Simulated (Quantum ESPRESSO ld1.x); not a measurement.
ld1.x (Quantum ESPRESSO 7.5) input

```
 &input
    zed=97.0,
    iswitch=1,
    rel=2,
    dft='RXC-VWN',
    config='[Rn] 5f6',
    rel_dist='energy',
    verbosity='high',
    lsmall=.true.,
    prefix='ld1',
    max_out_wfc=37,
    file_charge='ld1.rho',
 /
```

Command: `OMP_NUM_THREADS=1 ld1.x < ld1.in > ld1.out`

Output (excerpt):

```
     Program LD1 v.7.5 starts

     --------------------------- All-electron run ----------------------------

     dirac relativistic calculation

     atomic number is 97.00
     dft =RXC-VWN   lsd =0 sic =0 latt =0  beta=0.20 tr2=1.0E-14
     Exchange-correlation= RXC-VWN
                           (   3   2   0   0   0   0   0)
     mesh =2149 r(mesh) = 100.41273 a.u. xmin = -8.00 dx = 0.00800
     1 Ry =  13.60569312 eV, c = 137.03599908

     n l j   nl                  e(Ry)          e(Ha)          e(eV)
     Spin orbit split results
     1 0 0.5 1S 1( 2.00)   -9628.142876574   -4814.071438287-130997.5573230
     2 0 0.5 2S 1( 2.00)   -1840.425282457    -920.212641228 -25040.2616089
     2 1 0.5 2P 1( 2.00)   -1777.325527297    -888.662763649 -24181.7457041
     2 1 1.5 2P 1( 4.00)   -1415.808779714    -707.904389857 -19263.0597776
     3 0 0.5 3S 1( 2.00)    -476.265998038    -238.132999019  -6479.9290142
     3 1 0.5 3P 1( 2.00)    -447.741957019    -223.870978510  -6091.8396655
     3 1 1.5 3P 1( 4.00)    -363.148786650    -181.574393325  -4940.8909491
     4 0 0.5 4S 1( 2.00)    -128.493780064     -64.246890032  -1748.2469398
     4 1 0.5 4P 1( 2.00)    -115.464574469     -57.732287234  -1570.9755668
     4 1 1.5 4P 1( 4.00)     -92.778723874     -46.389361937  -1262.3188454
     3 2 1.5 3D 1( 4.00)    -319.301214785    -159.650607393  -4344.3143422
     3 2 2.5 3D 1( 6.00)    -302.586674292    -151.293337146  -4116.9014335
     5 0 0.5 5S 1( 2.00)     -32.837909597     -16.418954798   -446.7825208
     5 1 0.5 5P 1( 2.00)     -27.563503692     -13.781751846   -375.0205726
     5 1 1.5 5P 1( 4.00)     -21.788639656     -10.894319828   -296.4495447
     4 2 1.5 4D 1( 4.00)     -72.413439364     -36.206719682   -985.2350340
     4 2 2.5 4D 1( 6.00)     -68.301362750     -34.150681375   -929.2873815
     6 0 0.5 6S 1( 2.00)      -8.288030656      -4.144015328   -112.7644017
     5 2 1.5 5D 1( 4.00)     -14.101129459      -7.050564730   -191.8556401
     5 2 2.5 5D 1( 6.00)     -13.227588326      -6.613794163   -179.9705075
     4 3 2.5 4F 1( 6.00)     -41.341770098     -20.670885049   -562.4834371
     4 3 3.5 4F 1( 8.00)     -40.217255071     -20.108627535   -547.1836307
     6 1 0.5 6P 1( 2.00)      -6.629254737      -3.314627369    -90.1956056
     6 1 1.5 6P 1( 4.00)      -5.538922483      -2.769461241    -75.3608795
     5 3 2.5 5F 1( 6.00)      -4.797914522      -2.398957261    -65.2789526
     5 3 3.5 5F 1( 0.00)      -4.666100307      -2.333050153    -63.4855289
     Averaged results
     1 0     1S 1( 2.00)   -9628.142876574   -4814.071438287-130997.5573230
     2 0     2S 1( 2.00)   -1840.425282457    -920.212641228 -25040.2616089
     2 1     2P 1( 6.00)   -1536.314362242    -768.157181121 -20902.6217531
     3 0     3S 1( 2.00)    -476.265998038    -238.132999019  -6479.9290142
     3 1     3P 1( 6.00)    -391.346510106    -195.673255053  -5324.5405213
     4 0     4S 1( 2.00)    -128.493780064     -64.246890032  -1748.2469398
     4 1     4P 1( 6.00)    -100.340674072     -50.170337036  -1365.2044192
     3 2     3D 1(10.00)    -309.272490489    -154.636245245  -4207.8665970
     5 0     5S 1( 2.00)     -32.837909597     -16.418954798   -446.7825208
     5 1     5P 1( 6.00)     -23.713594335     -11.856797167   -322.6398874
     4 2     4D 1(10.00)     -69.946193396     -34.973096698   -951.6664425
     6 0     6S 1( 2.00)      -8.288030656      -4.144015328   -112.7644017
     5 2     5D 1(10.00)     -13.577004779      -6.788502390   -184.7245606
     4 3     4F 1(14.00)     -40.699190082     -20.349595041   -553.7406906
     6 1     6P 1( 6.00)      -5.902366568      -2.951183284    -80.3057882
     5 3     5F 1( 6.00)      -4.722592113      -2.361296057    -64.2541390

     final scf error:  2.0E-15 reached in  35 iterations

     Etot =  -64251.002329 Ry,  -32125.501164 Ha, -874179.420530 eV

     Ekin =   81060.872362 Ry,   40530.436181 Ha, 1102889.353634 eV
     Encl = -167822.197080 Ry,  -83911.098540 Ha,-2283337.312697 eV
     Eh   =   23364.376078 Ry,   11682.188039 Ha,  317888.530923 eV
     Exc  =    -854.053688 Ry,    -427.026844 Ha,  -11619.992391 eV
```

Run on one thread of a shared host, so times are rough (Intel(R) Xeon(R) Processor @ 2.60GHz): 0.79 s of CPU time, 1 s wall, 35 iterations on 2149 mesh points.
